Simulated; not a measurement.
PBE against CCSD(T) for [AlCl]+. Each level is taken at its own relaxed geometries (where no basis is named, def2-TZVP; correlated levels with the program's default frozen cores; DFT functionals carry a dispersion term only where D3 is named; B3LYP without a tag has the VWN-RPA local term).

The structure compared is the lowest at CCSD(T) among those that both levels reach and that pass the checks made (modes over 15 cm⁻¹, clear bonding, no singlet with degenerate open orbitals and, where defined, T1 under 0.022 for singlets or 0.03 for open shells and <S²> within 0.1 of the pure value). Its geometry at CCSD(T):

```xyz
2

Al    -0.6253    -0.5426    -0.5877
Cl     0.6253     0.5426     0.5877
```
Charge +1, spin multiplicity 2.

```
quantity                            B3LYP/6-31G*  LDA/6-31G*  PBE  r2SCAN  B3LYP (VWN5)   PBE0  CCSD(T)
----------------------------------  ------------  ----------  ---  ------  ------------  -----  -------
mean Cl–Al bond of the doublet (Å)         2.049       2.037  [?]   2.023         2.038  2.024    2.031
highest mode of the doublet (cm⁻¹)           567         580  [?]     605           572    597      600
```

Estimate the withheld PBE values from the levels shown.


- mean Cl–Al bond of the doublet (Å), PBE: 2.043
- highest mode of the doublet (cm⁻¹), PBE: 568

PBE − CCSD(T): mean Cl–Al bond of the doublet (Å) +0.013; highest mode of the doublet (cm⁻¹) -32.

Open shells are unrestricted. CCSD(T) started from a stationary point reached with PBE0/def2-TZVP. Multiplicity 4 is left out (unconverged or unlike at the two levels, or too high above the lowest end found). The multiplicity alone is fixed; the levels may sit in different spatial states. 

CCSD(T) is a level with limits of its own, so these are differences from it and not errors. Differences are taken before rounding.
Like structures have the same bonds, angles within 12° and torsions within 30°; open shells and d-metal species must also agree within 0.045 Å and 12 % in the top mode, and such a diatomic may not be both longer by over 0.015 Å and stiffer by over 3 % at one level, to screen out the grossest mismatches of electronic state.
Bonds are judged by distance (1.2 times the sum of covalent radii, 1.32 for bridging hydrogen, 1.5 where pieces are held stiffly; atoms across a flat four-ring of two O, N, S or halogen bridges, and doubly bridged s-block atoms, are not joined).
